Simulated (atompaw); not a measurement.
**Logarithmic derivatives: thallium, PAW (atompaw)**

Tl, PAW, made with atompaw 4.2.0.5 (PBE, non-relativistic). Core [Xe] 4f14, reference 5d10 6s2 6p0 (charge +1). Waves: 6s (bound): rc 2.40 bohr; 6s channel at 1.4 Ry: rc 2.40 bohr; 6p (bound, empty): rc 2.30 bohr; 6p channel at -0.15 Ry: rc 2.40 bohr; 5d (bound): rc 2.40 bohr; 5d channel at 3.3 Ry: rc 1.85 bohr. Local part: troulliermartins scheme with l = 3 at 0 Ry, radius 2.20 bohr. Core correction: smooth core density matched at 2.25 bohr. Augmentation charge: besselshape compensation charge, radius 2.20 bohr; PAW radius 2.40 bohr; waves and projectors: custom rrkj vanderbiltortho.

The phase is arctan(r·u′/u) with u = r·R(r), unwrapped; energies in Ry, scanned from -4 to 5 Ry. A pole is an energy at which the radial function vanishes at the test radius. The pseudo phase is shifted by a multiple of π to meet the all-electron one at the reference energy, and phase errors are pseudo minus all-electron; the curves can meet again beyond the range given. Levels narrower than the energy grid can be missing from the lists of poles.

Task: For each channel, where are the poles, and over which energies does the pseudopotential scatter like the atom?

Result:

```
channel  radius (bohr)  reference energy (Ry)  poles, all-electron  poles, pseudo  unbroken range about the reference energy with phases within 0.05 rad  phase error 1 Ry above the reference energy (rad)
      s           2.41                  -1.02                 1.86           1.86                                                        the whole range                                             -0.000
      p           2.41                  -0.61                 3.23           3.11                                                        the whole range                                             -0.000
      d           2.41                  -1.86                -1.58          -1.57                                                        the whole range                                             +0.003
```

Note: ghost states, extra bound levels that the all-electron valence spectrum of the same l lacks: p at -155.0 eV, s at -61.5 eV. A true bound ghost makes a file unfit for plane-wave use.

Phases in the s channel:

```csv
E (Ry),all-electron,pseudo
-4.00,1.292,1.291
-3.76,1.276,1.275
-3.52,1.257,1.256
-3.28,1.234,1.234
-3.04,1.207,1.206
-2.80,1.173,1.172
-2.56,1.129,1.128
-2.32,1.071,1.071
-2.08,0.991,0.991
-1.84,0.876,0.875
-1.60,0.698,0.698
-1.36,0.416,0.415
-1.12,-0.002,-0.002
-0.88,-0.467,-0.467
-0.64,-0.823,-0.823
-0.40,-1.052,-1.052
-0.16,-1.197,-1.198
0.08,-1.295,-1.295
0.32,-1.365,-1.365
0.56,-1.417,-1.417
0.80,-1.458,-1.458
1.04,-1.491,-1.491
1.28,-1.518,-1.518
1.52,-1.542,-1.542
1.76,-1.563,-1.563
2.00,-1.581,-1.582
2.24,-1.599,-1.599
2.48,-1.615,-1.615
2.72,-1.631,-1.631
2.96,-1.646,-1.647
3.20,-1.661,-1.663
3.44,-1.677,-1.679
3.68,-1.693,-1.696
3.92,-1.711,-1.715
4.16,-1.730,-1.735
4.40,-1.750,-1.759
4.64,-1.774,-1.787
4.88,-1.802,-1.821
```

Run time: the atompaw run behind this took 0.68 s of wall time on one thread (processor not recorded).
